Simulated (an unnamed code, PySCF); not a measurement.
C3H7NOSi, SMILES C1N=C([SiH3])OC1. Atoms are numbered in the order given.

```xyz
13

Si     2.1047     0.1237    -0.0260
C      0.2218    -0.0335     0.0863
N     -0.4200    -0.5629     1.0552
C     -1.8442    -0.4667     0.7191
C     -1.8871     0.2350    -0.6576
O     -0.4916     0.4661    -0.9647
H      2.4631     1.5668    -0.1431
H      2.5776    -0.5922    -1.2461
H      2.7055    -0.4693     1.1971
H     -2.2885    -1.4764     0.7002
H     -2.3722     0.0988     1.5057
H     -2.3169    -0.3839    -1.4610
H     -2.4014     1.2089    -0.6465
```
Charge 0, spin multiplicity 1.

Geometry optimised at r2SCAN-D4/def2-SVP. The values are those of a single conformer.

Two levels are set side by side: PBE-D3(BJ)/def2-SVP (unnamed code) and r2SCAN-D4/def2-SVP (unnamed code). Each level has its own optimised geometry; the coordinates shown are those of the second. Frequencies come from the Hessian of PySCF at each geometry. Differences are taken from unrounded values.

```json
[
 {"quantity": "mean bond length (Å)", "r2SCAN-D4": "1.375", "PBE-D3(BJ)": "1.383", "PBE-D3(BJ) minus r2SCAN-D4": "0.008"},
 {"quantity": "bond Si1–C2 (Å)", "r2SCAN-D4": "1.893", "PBE-D3(BJ)": "1.901", "PBE-D3(BJ) minus r2SCAN-D4": "0.008"},
 {"quantity": "bond C2–N3 (Å)", "r2SCAN-D4": "1.277", "PBE-D3(BJ)": "1.285", "PBE-D3(BJ) minus r2SCAN-D4": "0.008"},
 {"quantity": "bond C2–O6 (Å)", "r2SCAN-D4": "1.365", "PBE-D3(BJ)": "1.372", "PBE-D3(BJ) minus r2SCAN-D4": "0.007"},
 {"quantity": "bond N3–C4 (Å)", "r2SCAN-D4": "1.467", "PBE-D3(BJ)": "1.471", "PBE-D3(BJ) minus r2SCAN-D4": "0.005"},
 {"quantity": "bond C4–C5 (Å)", "r2SCAN-D4": "1.546", "PBE-D3(BJ)": "1.552", "PBE-D3(BJ) minus r2SCAN-D4": "0.006"},
 {"quantity": "bond C5–O6 (Å)", "r2SCAN-D4": "1.448", "PBE-D3(BJ)": "1.454", "PBE-D3(BJ) minus r2SCAN-D4": "0.006"},
 {"quantity": "bond Si1–H7 (Å)", "r2SCAN-D4": "1.492", "PBE-D3(BJ)": "1.503", "PBE-D3(BJ) minus r2SCAN-D4": "0.011"},
 {"quantity": "bond Si1–H8 (Å)", "r2SCAN-D4": "1.492", "PBE-D3(BJ)": "1.503", "PBE-D3(BJ) minus r2SCAN-D4": "0.011"},
 {"quantity": "bond Si1–H9 (Å)", "r2SCAN-D4": "1.486", "PBE-D3(BJ)": "1.497", "PBE-D3(BJ) minus r2SCAN-D4": "0.011"},
 {"quantity": "bond C4–H10 (Å)", "r2SCAN-D4": "1.103", "PBE-D3(BJ)": "1.111", "PBE-D3(BJ) minus r2SCAN-D4": "0.008"},
 {"quantity": "bond C4–H11 (Å)", "r2SCAN-D4": "1.103", "PBE-D3(BJ)": "1.111", "PBE-D3(BJ) minus r2SCAN-D4": "0.008"},
 {"quantity": "bond C5–H12 (Å)", "r2SCAN-D4": "1.101", "PBE-D3(BJ)": "1.109", "PBE-D3(BJ) minus r2SCAN-D4": "0.008"},
 {"quantity": "bond C5–H13 (Å)", "r2SCAN-D4": "1.101", "PBE-D3(BJ)": "1.109", "PBE-D3(BJ) minus r2SCAN-D4": "0.008"},
 {"quantity": "highest harmonic wavenumber (cm⁻¹)", "r2SCAN-D4": "3122", "PBE-D3(BJ)": "3045", "PBE-D3(BJ) minus r2SCAN-D4": "-76"},
 {"quantity": "mean harmonic wavenumber (cm⁻¹)", "r2SCAN-D4": "1275", "PBE-D3(BJ)": "1239", "PBE-D3(BJ) minus r2SCAN-D4": "-35"},
 {"quantity": "zero-point energy (kcal/mol)", "r2SCAN-D4": "60.13", "PBE-D3(BJ)": "58.47", "PBE-D3(BJ) minus r2SCAN-D4": "-1.66"}
]
```
